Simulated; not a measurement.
**Abstraction of Cl: SiH2(SiH3)Cl + CHClI → SiH3(SiH2) + CHCl2I**

Species: SiH2(SiH3)Cl, singlet; CHClI `Cl[CH]I`, doublet; SiH3(SiH2), doublet; CHCl2I (dichloroiodomethane) `ClC(Cl)I`, singlet. A radical takes Cl: the energy is the difference in strength between the Si–Cl bond broken and the C–Cl bond made.

Shapes, held fixed at every level: PBE0-D4/def2-TZVP. Programs: an electronic-structure code. The zero-point and thermal change to 298 K, harmonic and unscaled (PBE0-D4/def2-TZVP), is +0.9 kJ/mol.

```json
{"level": "HF/def2-SVP", "kind": "Hartree–Fock", "ΔH(298 K) (kJ/mol)": "+163.1", "less CCSD(T)/def2-TZVPP": "+32.0", "core time (sum over the molecules)": "–"}
{"level": "r2SCAN-D4/def2-TZVPP", "kind": "meta-GGA", "ΔH(298 K) (kJ/mol)": "+138.4", "less CCSD(T)/def2-TZVPP": "+7.3", "core time (sum over the molecules)": "43 s"}
{"level": "B3LYP-D4/def2-TZVPP", "kind": "global hybrid", "ΔH(298 K) (kJ/mol)": "+136.8", "less CCSD(T)/def2-TZVPP": "+5.7", "core time (sum over the molecules)": "34 s"}
{"level": "BHLYP-D4/def2-TZVPP", "kind": "global hybrid", "ΔH(298 K) (kJ/mol)": "+148.9", "less CCSD(T)/def2-TZVPP": "+17.8", "core time (sum over the molecules)": "26 s"}
{"level": "wB97X-V/def2-TZVPP", "kind": "range-separated hybrid", "ΔH(298 K) (kJ/mol)": "+141.1", "less CCSD(T)/def2-TZVPP": "+10.0", "core time (sum over the molecules)": "70 s"}
{"level": "B2PLYP/def2-TZVPP", "kind": "double hybrid", "ΔH(298 K) (kJ/mol)": "+137.7", "less CCSD(T)/def2-TZVPP": "+6.6", "core time (sum over the molecules)": "40 s"}
{"level": "CCSD(T)/def2-TZVPP", "kind": "coupled cluster or CI", "ΔH(298 K) (kJ/mol)": "+131.1", "less CCSD(T)/def2-TZVPP": "0.0", "core time (sum over the molecules)": "5.2 min"}
```

The highest level, CCSD(T)/def2-TZVPP, gives ΔH(298 K) = +131.1 kJ/mol; the levels span +131.1 to +163.1. The column of differences is taken from that level and isn't an error. No measured value is set beside it here. Open shells run unrestricted. For atoms past krypton def2 sets carry core potentials with scalar relativity. Outer-core shells of I are correlated in most correlated rows, in sets that cover them unevenly. CCSD(T)/def2-TZVPP lies outside the range of all other levels here, so it shouldn't be taken on trust. Core time is wall time times threads, on shared x86 and Arm servers, and rough.

Cost: 32 timed runs behind this (inputs of 4 to 8 atoms) took 1.2 to 85 s of wall time each (median 5.1 s), on 2 threads (processor not recorded). For example: CCSD(T)/def2-SVP single point (4 runs), 1.2 to 3.7 s each; BHLYP-D4/def2-TZVPP single point (4 runs), 2.5 to 4.6 s each; B3LYP-D4/def2-TZVPP single point (4 runs), 3 to 5.5 s each; wB97X-V/def2-TZVPP single point (4 runs), 6.5 to 14 s each; CCSD(T)/def2-TZVPP single point (4 runs), 23 to 59 s each; PBE0-D4/def2-TZVP vibrational analysis (4 runs), 50 to 85 s each. This isn't a like-for-like benchmark. The program was a development build.
